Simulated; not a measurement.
Results of a calculation; reference values are marked as such.
Correlation energies from several functionals, in hartree. Species: Zn2+ [Ar] 3d10; Rf4+ [Rn] 5f14; Rn [Rn]; Yb+ [Xe] 4f14 6s1. Level of theory: non-relativistic Kohn-Sham, exchange-only PBE, spin-polarised, spherical densities, point nucleus (a radial shooting solver on a logarithmic mesh with Libxc functionals). Every spin shell is full or empty, so the densities are truly spherical. Functionals are evaluated on that one density, not self-consistently.

| functional | Zn2+ | Rf4+ | Rn | Yb+ |
|---|---|---|---|---|
| PW92 | -2.5712 | -11.042 | -8.9884 | -7.0688 |
| PZ | -2.5667 | -11.057 | -8.9988 | -7.0719 |
| PBE | -1.3571 | -6.6512 | -5.3197 | -4.1020 |
| PBEsol | -1.5522 | -7.3964 | -5.9489 | -4.6053 |
| LYP | -1.3720 | -5.6488 | -4.6668 | -3.7073 |
| P86 | -1.5357 | -7.4367 | -5.9793 | -4.6191 |
| PW91 | -1.4745 | -7.1159 | -5.7026 | -4.4091 |
| AM05 | -2.3701 | -10.469 | -8.4779 | -6.6409 |
| OP (B88) | -1.3330 | -5.5851 | -4.5763 | -3.6252 |
| revTPSS | -1.3801 | -6.6910 | -5.3633 | -4.1369 |
| B95 | -1.6291 | -8.3536 | -6.6030 | -5.0897 |

Cost: 4 timed runs behind this needed 0.23 to 0.46 s of wall time each, on one thread of Arm Neoverse N1. The hosts were shared with other jobs, which can slow a run.
